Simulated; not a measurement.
Consider the substitution at a C–Si bond: `C#C[Si](C#C)(C#C)C#C` + `[OH][GeH2][SiH3]` → `C#C[O][GeH2][SiH3]` + `C#C[SiH](C#C)C#C`.

Computed with an electronic-structure code on PBE0-D4/def2-TZVP structures; ΔE is electronic, products minus reactants. CBS: MP2 limit from def2 TZ/QZ plus the TZ coupled-cluster correction, frozen cores. DFT in def2-TZVPP. For Ge outer-core shells are correlated without core-valence functions, which leaves a few kJ/mol of doubt a bond. Scalar relativity is left out up to krypton. Each species was taken in one conformer, which may not be the lowest.

```
             level  ΔE (eV)
       LDA (SPW92)     0.79
           BLYP-D4     0.98
           ωB97M-V     1.04
            B2PLYP     1.09
            revPBE     0.98
             BHLYP     1.02
SCS-MP2/def2-TZVPP     1.21
    MP2/def2-QZVPP     1.24
```

What does CCSD(T)/CBS give? (An estimate is asked.)

Computed: +1.18 eV. The listed levels differ from it by -0.39, -0.20, -0.14, -0.09, -0.20, -0.16, 0.03, 0.06 eV.

Largest T1 diagnostic among the species: 0.014.

At CCSD(T), def2-SVP lies −0.27 eV from the extrapolated value and def2-TZVPP −0.03 eV. Leaving LDA and LC-ωPBE aside and taking each functional with its dispersion term where it has one, the values, not all of them listed here, spread over 0.16 eV, from PBE-D4 to B2PLYP. LDA lies −0.15 eV from PBE without D4. In def2-TZVPP, CCSD(T) changes the Hartree–Fock value by +0.10 eV (the triples alone add +0.00 eV) and MP2 changes it by +0.18 eV.

CCSD(T)/CBS has its own doubt, a few kJ/mol and more with outer-core shells, so smaller differences from it don't rank the levels.

Wall-clock times of runs on species here (9 to 13 atoms): BLYP-D4/def2-TZVPP single point (4 runs), 1.2 to 3.4 s each on 2 to 4 threads, plus one NVIDIA H100 GPU for one of the runs; PBE0-D4/def2-TZVP vibrational analysis (4 runs), 64 s to 4 min each on 2 to 4 threads, plus one NVIDIA H100 GPU for one of the runs. They ran on AMD EPYC 7R13 or Arm Neoverse V2 (where recorded). Some hosts and some GPUs were shared, and the program was a development build.
